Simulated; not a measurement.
Reactions of CH7FOSi2, SMILES `C[SiH2]O[SiH2]F`.

Isolated molecules relaxed with PBE0-D4/def2-TZVP; ΔE leaves out vibrations. CCSD(T)/CBS adds triple-zeta CCSD(T) − MP2 to the extrapolated MP2 energy (def2 sets, frozen cores). This one scheme is used for every species. def2 core potentials past Kr. For Sn outer-core shells are correlated without core-valence functions, which leaves a few kJ/mol of doubt a bond. One conformer a species, not always the lowest.

**Question.** Order these by ΔE at CCSD(T)/CBS, lowest first. (An estimate is asked.)
A. `C[SiH2]O[SiH2]F` + `F[Si](F)(S)Cl` → `CS[Si](F)(F)Cl` + `F[SiH2]O[SiH3]`
B. `C[SiH2]O[SiH2]F` + `OB[SiH3]` → `C[SiH2]OB[SiH3]` + `O[SiH2]F`
C. `C[SiH2]O[SiH2]F` + `[NH2][SnH2][OH]` → `[NH2][SnH]([OH])[SiH2]F` + `C[SiH2]O`
D. `C[SiH2]O[SiH2]F` + `CBC` → `CBC[SiH2]C` + `O[SiH2]F`

**Answer.** B (+0.24 eV), A (+0.62 eV), D (+1.00 eV), C (+1.18 eV).

Largest T1 diagnostic: 0.014, for `OB[SiH3]`.

Wall-clock times of runs on species here: PBE0-D4/def2-TZVP vibrational analysis (10 runs), 38 s to 4.7 min each. They ran on 2 to 4 threads of various Arm Neoverse processors (where recorded). Some shared hosts; development build.
